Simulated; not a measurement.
The numbers below are computed, except where a source is named.
Species: Cn. Configuration: [Rn] 5f14 6d10 7s2 (a chosen configuration; the ground configuration is not known). Code: a radial shooting solver on a logarithmic mesh with Libxc functionals. Model: scalar-relativistic Kohn-Sham, BLYP, spin-polarised, spherical densities, point nucleus. Some entries of the table are withheld. Estimate them.

orbital,occ.,eigenvalue (hartree),<r> (bohr)
1s,2,-7122.503,0.009712
2s,2,-1450.504,(1)
2p,6,-1079.757,(2)
3s,2,-388.1806,0.1070
3p,6,(3),0.1173
3d,10,-231.6173,0.1083
4s,2,-110.6212,0.2284
4p,6,-78.81186,0.2578
4d,10,-56.78203,0.2663
4f,14,(4),0.2528
5s,2,-28.53151,0.4510
5p,6,-17.98141,0.5247
5d,10,-9.97081,(5)
6s,2,-5.04742,0.9222
5f,14,-2.65128,(6)
6p,6,-2.23809,1.166
7s,2,-0.34362,2.453
6d,10,-0.28921,1.759

Answer. 
(1) 2s <r> (bohr): 0.04088
(2) 2p <r> (bohr): 0.04156
(3) 3p eigenvalue (hartree): -289.5324
(4) 4f eigenvalue (hartree): -36.32420
(5) 5d <r> (bohr): 0.5922
(6) 5f <r> (bohr): 0.7098

The run behind this took 0.45 s of wall time on one thread (processor not recorded).
